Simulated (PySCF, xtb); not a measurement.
Se(I)(SMe) (CH₃ISSe), SMILES CS[Se]I. The values are those of a single conformer.

Harmonic wavenumbers (cm⁻¹) from GFN2-xTB run with xtb at its own minimum, in rising order: 58, 113, 141, 196, 243, 392, 694, 936, 939, 1315, 1437, 1444, 3028, 3039, 3061.

**Question.** What does PBE0-D3(BJ)/def2-SVP in PySCF 2.14.0 give at its own minimum? (Estimate from the structure and the level; the computed values follow.)

**Answer.** 68, 126, 167, 224, 230, 418, 717, 959, 963, 1322, 1429, 1445, 3062, 3179, 3196. Paired by order, the mean absolute difference is 34 cm⁻¹ and the zero-point energies are 24.4 and 25.0 kcal/mol.
